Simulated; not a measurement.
Values are calculated unless marked as measured or tabulated.
The barium ion Ba2+, 54 electrons, occupied as [Xe] (the NIST ground configuration). Level of theory: scalar-relativistic Kohn-Sham, SCAN, spin-unpolarised, spherical densities, finite nucleus; meta-GGA in the generalised Kohn-Sham scheme; Fermi nuclear charge, rms radius 4.8378 fm (a radial shooting solver on a logarithmic mesh with Libxc functionals).

Local quantities along the radius. ELF = 1/(1 + alpha^2) is the electron localisation function; alpha = (tau - tau_W)/tau_unif compares the Pauli kinetic energy density with that of the uniform gas. tau is taken from the large components.

r (bohr)	ELF	alpha
0.001606	0.999	0.02449
0.00187	0.999	0.02515
0.002159	0.999	0.02601
0.002493	0.999	0.02717
0.002903	0.999	0.02879
0.003352	0.999	0.03078
0.003872	0.999	0.03335
0.004471	0.999	0.03669
0.005205	0.998	0.04131
0.006011	0.998	0.04713
0.006943	0.997	0.05493
0.008082	0.996	0.06626
0.009334	0.993	0.08137
0.01078	0.990	0.1030
0.01255	0.982	0.1368
0.01449	0.967	0.1855
0.01674	0.936	0.2604
0.01949	0.871	0.3849
0.0225	0.757	0.5669
0.02599	0.594	0.8268
0.03026	0.426	1.160
0.03494	0.336	1.405
0.04035	0.327	1.434
0.04698	0.403	1.216
0.05425	0.534	0.9348
0.06266	0.663	0.7130
0.07294	0.739	0.5935
0.08424	0.744	0.5865
0.09729	0.672	0.6985
0.1124	0.517	0.9660
0.1308	0.363	1.324
0.1511	0.333	1.415
0.1745	0.437	1.134
0.2031	0.624	0.7771
0.2346	0.738	0.5958
0.2709	0.758	0.5646
0.3153	0.648	0.7378
0.3642	0.372	1.300
0.4206	0.195	2.033
0.4896	0.301	1.522
0.5655	0.603	0.8108
0.6531	0.758	0.5646
0.7603	0.749	0.5794
0.878	0.613	0.7940
1.014	0.388	1.255
1.18	0.267	1.657
1.363	0.367	1.314
1.574	0.623	0.7780
1.833	0.797	0.5054
2.117	0.827	0.4574
2.445	0.776	0.5371
2.823	0.627	0.7710
3.287	0.354	1.351
3.796	0.117	2.742
4.384	0.023	6.535
5.103	0.003	19.89
5.894	0.000	70.85

On this mesh the ELF has minima near r = 0.040, 0.15, 0.42, 1.2 bohr, which separate the shells, and maxima near 0.0010 (1.00), 0.084 (0.74), 0.27 (0.76), 0.65 (0.76), 2.1 (0.83).

Run time: the calculation behind this took 0.18 s of wall time on one thread of Arm Neoverse N1. The host was shared with other jobs.
